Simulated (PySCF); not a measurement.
Method: B3LYP-D3(BJ)/def2-TZVP in PySCF 2.14.0. All species are isolated molecules in the gas phase. One relaxed conformer stands for a flexible species; it need not be the lowest. B3LYP has the VWN-RPA correlation part, as in Gaussian. 

Reference species (SMILES): `CC1(C)C=C1` (neutral, multiplicity 1).

```json
{
  "HOMO–LUMO gap": "6.87 eV"
}
```

Changed species: `C=C/C=C/C` (C–C–C–C torsion 180°).

### Question
Give the shifts of the HOMO–LUMO gap.

### Answer
the HOMO–LUMO gap drops by 1.42 eV, to 5.45 eV.
